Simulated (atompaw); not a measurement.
# F PAW (atompaw): all-electron and pseudo phase curves

atompaw 4.2.0.5 input, output lines left out:

```
F 9
LDA-PW scalarrelativistic loggrid 1500 logderivrange -4 5 226
2 2 0 0 0 0
2 1 4.75
0 0 0
c
v
v
1
1.35 1.15 0.90 1.25
y
-1.15
n
y
-0.7
n
bloechl besselshape
2 0 vpsmatchnc
```

The phase is arctan(r·u′/u) with u = r·R(r), unwrapped; energies in Ry, scanned from -4 to 5 Ry. A pole is an energy at which the radial function vanishes at the test radius. The pseudo phase is shifted by a multiple of π to meet the all-electron one at the reference energy, and phase errors are pseudo minus all-electron; the curves can meet again beyond the range given. Levels narrower than the energy grid can be missing from the lists of poles.

Q: For each channel, where are the poles, and over which energies does the pseudopotential scatter like the atom?

A:

| channel | radius (bohr) | reference energy (Ry) | poles, all-electron | poles, pseudo | unbroken range about the reference energy with phases within 0.05 rad | phase error 1 Ry above the reference energy (rad) |
| --- | --- | --- | --- | --- | --- | --- |
| s | 1.35 | -2.47 | -0.36 | -0.37, 0.71 | below 0.6 | -0.000 |
| p | 1.35 | -1.12 | 0.69 | 0.68, 3.31 | below 2.1 | -0.000 |

Phases in the p channel:

```json
{"E (Ry)": "-4.00", "all-electron": "1.094", "pseudo": "1.090"}
{"E (Ry)": "-3.52", "all-electron": "1.029", "pseudo": "1.026"}
{"E (Ry)": "-3.04", "all-electron": "0.932", "pseudo": "0.929"}
{"E (Ry)": "-2.56", "all-electron": "0.769", "pseudo": "0.767"}
{"E (Ry)": "-2.08", "all-electron": "0.460", "pseudo": "0.459"}
{"E (Ry)": "-1.60", "all-electron": "-0.126", "pseudo": "-0.126"}
{"E (Ry)": "-1.12", "all-electron": "-0.793", "pseudo": "-0.793"}
{"E (Ry)": "-0.64", "all-electron": "-1.184", "pseudo": "-1.184"}
{"E (Ry)": "-0.16", "all-electron": "-1.387", "pseudo": "-1.387"}
{"E (Ry)": "0.32", "all-electron": "-1.506", "pseudo": "-1.507"}
{"E (Ry)": "0.80", "all-electron": "-1.586", "pseudo": "-1.589"}
{"E (Ry)": "1.28", "all-electron": "-1.646", "pseudo": "-1.655"}
{"E (Ry)": "1.76", "all-electron": "-1.695", "pseudo": "-1.718"}
{"E (Ry)": "2.24", "all-electron": "-1.739", "pseudo": "-1.808"}
{"E (Ry)": "2.72", "all-electron": "-1.780", "pseudo": "-2.244"}
{"E (Ry)": "3.20", "all-electron": "-1.820", "pseudo": "-4.653"}
{"E (Ry)": "3.68", "all-electron": "-1.863", "pseudo": "-4.806"}
{"E (Ry)": "4.16", "all-electron": "-1.910", "pseudo": "-4.864"}
{"E (Ry)": "4.64", "all-electron": "-1.964", "pseudo": "-4.904"}
```

Timing: the atompaw run behind this needed 0.83 s of wall time on one thread (processor not recorded).
